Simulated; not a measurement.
## Which isomer of FH5OSi2 gives these data?

These gas-phase data were calculated for one isomer of FH5OSi2 at r2SCAN-D4/def2-SVP (harmonic, unscaled wavenumbers; equilibrium rotational constants with average atomic masses):

```
rotational constants            : 12.03, 2.093, 1.887 GHz
all wavenumbers above 1500 cm⁻¹ : 2290, 2262, 2254, 2243, 2224
dipole moment                   : 1.31 D (PBE0/def2-TZVPD)
```

Candidates:

(1) `F[SiH2]O[SiH3]`, a singlet
(2) `O[SiH2][SiH2]F`, a singlet

Question: Which structure fits?

Answer: Candidate (1). No mode falls between 3300 and 4000 cm⁻¹, where the O–H stretch of (2) would stand.

The same quantities for all candidates:

```
     rotational constants (GHz)   wavenumbers above 1500 cm⁻¹  dipole (D)  E above the lowest, r2SCAN-D4/def2-SVP (kcal/mol)
(1)         12.03, 2.093, 1.887  2290, 2262, 2254, 2243, 2224        1.31                                                0.0
(2)          7.04, 2.867, 2.168  3829, 2237, 2230, 2219, 2194        1.58                                               32.6
```

Harmonic stretches to hydrogen usually lie a few per cent above observed fundamentals. Each candidate is one conformer. Programs: an electronic-structure code.

Run times: 6 timed runs behind this (inputs of 9 atoms) took 6 to 71 s of wall time each (median 52 s), on one thread of Intel Xeon 6975P-C (Granite Rapids). Launch command: `dft run input.yaml --threads 1 --pin off --max-ram 2610MiB --events-out events.jsonl --progress --plain --runs-dir runs`. The hosts were shared with other jobs. The program was a development build.
